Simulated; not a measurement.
```yaml
crystal:
  periodic: [false, false, false]
  atoms:
    - {symbol: O, position_ang: [1.256904, -6.191302, 0.651723]}
    - {symbol: C, position_ang: [0.831995, -3.370197, 0.571457]}
    - {symbol: N, position_ang: [0.684651, -1.189693, 0.254757]}
    - {symbol: Ga, position_ang: [-0.464417, 2.549796, -0.646817]}
    - {symbol: H, position_ang: [0.059508, 3.722337, -3.164695]}
    - {symbol: H, position_ang: [-1.518720, 5.174171, 2.321461]}
basis:
  gaussian: {orbitals: def2-TZVP}
hamiltonian: {xc: {name: wB97}}
output: {forces: true}
```

```sh
$ dft run in.yaml --threads 4 --pin off --events-out ev --progress --plain --max-ram 10444MiB
```

Shortened log:

```
Functional definition: wB97
942 factors; their error is unknown
274 factors; integrals over basis functions are off by at most 1.3e-4 eV
mean field evaluation 1: about -56892.6011 eV, gradient 1.3e2 eV
mean field evaluation 2: about -56225.7432 eV, gradient 1.8e2 eV
mean field evaluation 4: about -56178.6743 eV, gradient 4.1e2 eV
mean field evaluation 8: about -56957.1124 eV, gradient 6.9e0 eV
mean field evaluation 16: about -56958.4908 eV, gradient 9.8e-2 eV
mean field evaluation 32: about -56958.4068 eV, gradient 2.7e0 eV
mean field -56958.49151697 eV, -2093.1859553963 hartree, gradient 9.6e-6 eV, S^2 0.000000; 6 other end points of the search recorded, 0 dependent functions left out
reference -56958.49150237 eV, -2093.1859548600 hartree; 27, 27 occupied and 126, 126 virtual orbitals, 942 factors
Total energy: -56958.49150237 eV, -2093.1859548600 hartree
Atom 0 at     1.256904    -6.191302     0.651723 Å, force    -0.085484     0.817941    -0.053783 eV/Å
Atom 1 at     0.831995    -3.370197     0.571457 Å, force    -0.463336     5.830457    -0.846932 eV/Å
Atom 2 at     0.684651    -1.189693     0.254757 Å, force     0.478031    -6.329889     0.850081 eV/Å
Atom 3 at    -0.464417     2.549796    -0.646817 Å, force     0.294973     0.261555    -1.115468 eV/Å
Atom 4 at     0.059508     3.722337    -3.164695 Å, force    -0.267537    -0.508201     1.267870 eV/Å
Atom 5 at    -1.518720     5.174171     2.321461 Å, force     0.043352    -0.071863    -0.101768 eV/Å
Dipole moment:    -0.289438     0.307496     0.212123 e Å
```

What is wrong with this run?

The geometry is stretched to more than twice its size. The run converged. The result belongs to that input, not to the molecule as meant.
